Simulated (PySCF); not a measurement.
**The 29-electron isoelectronic series, spin-free X2C**

All values are computed (PySCF 2.14, energy differences of UHF-based or UKS calculations, no spin-orbit coupling). Each ion has its own even-tempered basis scaled to its charge (18s14p7d4f4g for the first); frozen: [Ne]. Ionisation energies in eV, correlation energies of the ion in mhartree.

```csv
ion,configuration,UHF,LDA,PBE,PBE0,r2SCAN,MP2 (outer shells),E_corr MP2,"NIST (with spin-orbit, Breit and QED)"
Pa⁶²⁺,[Ar] 3d10 4s1 (2S),4445.3,4454.9,4457.1,4454.3,4448.8,4446.9,-894.4,4454 ± 5 (s)
U⁶³⁺,[Ar] 3d10 4s1 (2S),4589.1,4599.0,4601.2,4598.4,4592.7,4590.8,-895.9,4598 ± 5 (s)
Np⁶⁴⁺,[Ar] 3d10 4s1 (2S),4736.4,4746.4,4748.7,4745.8,4740.0,4738.0,-897.9,4744 ± 24 (t)
Pu⁶⁵⁺,[Ar] 3d10 4s1 (2S),4885.7,4895.8,4898.2,4895.2,4889.5,4887.4,-899.2,4890 ± 30 (t)
Am⁶⁶⁺,[Ar] 3d10 4s1 (2S),5038.6,5048.9,5051.3,5048.3,5042.4,5040.2,-900.7,5050 ± 40 (t)
Cm⁶⁷⁺,[Ar] 3d10 4s1 (2S),5195.0,5205.5,5208.0,5204.9,5198.9,5196.6,-902.9,5200 ± 40 (t)
Cf⁶⁹⁺,[Ar] 3d10 4s1 (2S),5516.2,5527.0,5529.6,5526.5,5520.3,5517.9,-906.8,5520 ± 50 (t)
Es⁷⁰⁺,[Ar] 3d10 4s1 (2S),5682.4,5693.4,5696.1,5692.9,5686.6,5684.1,-907.6,5690 ± 60 (t)
Fm⁷¹⁺,[Ar] 3d10 4s1 (2S),5850.9,5862.0,5864.8,5861.5,5855.2,5852.6,-910.0,5860 ± 60 (t)
```

Q: Interpolate the row of Bk⁶⁸⁺.

A: configuration [Ar] 3d10 4s1 (2S); UHF 5353.7; LDA 5364.3; PBE 5366.9; PBE0 5363.8; r2SCAN 5357.7; MP2 (outer shells) 5355.4; E_corr MP2 -904.3; NIST (with spin-orbit, Breit and QED) 5360 ± 50 (t).

Each ion has its own basis, so a series isn't perfectly smooth.

NIST values marked (s) are semi-empirical, (t) theoretical. Open shells are high-spin determinants of the terms that Hund's rules give.
